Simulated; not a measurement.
Starting geometry of a relaxation: GeI3 (intended: SMILES [I][Ge]([I])[I]), all coordinates scaled by 0.88.

```xyz
4

I      1.9875    -0.8182    -0.1770
Ge    -0.0089    -0.0011     0.6142
I     -1.6980    -1.3094    -0.2313
I     -0.2805     2.1286    -0.2060
```
Charge 0, spin multiplicity 2.

Task: What does the optimisation end at, by PBE/def2-TZVP with def2 ECPs, unrestricted?

Result: After 7 energy evaluations the energy has fallen by 34.4 kcal/mol and the intended bonds are there. The end point (C3v): minimum.

Final geometry:
Bond lengths (Å): I1–Ge2 2.570, Ge2–I3 2.570, Ge2–I4 2.570; angles (°): I1–Ge2–I3 110.5, I1–Ge2–I4 110.5, I3–Ge2–I4 110.4.

At the end point <S²> = 0.75. Spin–orbit coupling is left out, which matters for heavy atoms. Bonds are judged by distance (1.2 times the sum of covalent radii, 1.32 for bridging hydrogen, 1.5 where pieces are held stiffly; atoms across a flat four-ring of two O, N, S or halogen bridges, and doubly bridged s-block atoms, are not joined).
